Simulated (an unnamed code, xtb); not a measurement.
One start relaxed at several levels (xtb for GFN2-xTB, else the unnamed code in def2-TZVP with def2 ECPs; the unnamed code runs unrestricted): [GeI2]+ (intended: bonds Ge1–I2, Ge1–I3), positions of Ge1 and I2 exchanged.

```xyz
3

Ge     1.4239     0.1108    -1.5150
I      0.3288     0.6970     0.7336
I     -1.7527    -0.8078     0.7814
```
Charge +1, spin multiplicity 2.

Bonds are judged by distance (1.2 times the sum of covalent radii, 1.32 for bridging hydrogen, 1.5 where pieces are held stiffly; atoms across a flat four-ring of two O, N, S or halogen bridges, and doubly bridged s-block atoms, are not joined).

The multiplicity alone is fixed; the levels may sit in different spatial states.

| level | first stationary point | lowering from it (kcal/mol) | final structure | point group | Ge–I bonds (Å) | I–I bonds (Å) | lowest mode (cm⁻¹) | rough cost (core-s, shared machine) |
|---|---|---|---|---|---|---|---|---|
| GFN2-xTB | very flat minimum (lowest mode 9 cm⁻¹; its symmetry is not resolved) | 0.0 | complex of GeI + I (closest contact I···I 3.7 Å, total charge +1) | Cs | 2.444 | - | 9 | - |
| PBE | minimum | 0.0 | lost Ge–I; formed I–I (bonds: 1 Ge–I, 1 I–I) | Cs | 2.510 | 2.885 | 33 | 200 |
| PBE0 | minimum | 0.0 | lost Ge–I; formed I–I (bonds: 1 Ge–I, 1 I–I) | Cs | 2.469 | 2.895 | 35 | 300 |

Spin–orbit coupling is left out, which matters for heavy atoms.
GFN2-xTB: Another start of this set ends 27.9 kcal/mol lower at this level (the intended structure, bonds Ge1–I2, Ge1–I3; C2v).
GFN2-xTB: Which piece holds the charge and spin is not read from the run.
GFN2-xTB: This xTB method has no spin polarisation; the multiplicity only sets the occupations.
PBE: Another start of this set ends 28.6 kcal/mol lower at this level (bonds 2 Ge–I, 1 I–I; C2v).
PBE: At the end point <S²> = 0.76.
PBE0: Another start of this set ends 30.5 kcal/mol lower at this level (the intended structure, bonds Ge1–I2, Ge1–I3; C2v).
PBE0: At the end point <S²> = 0.77.
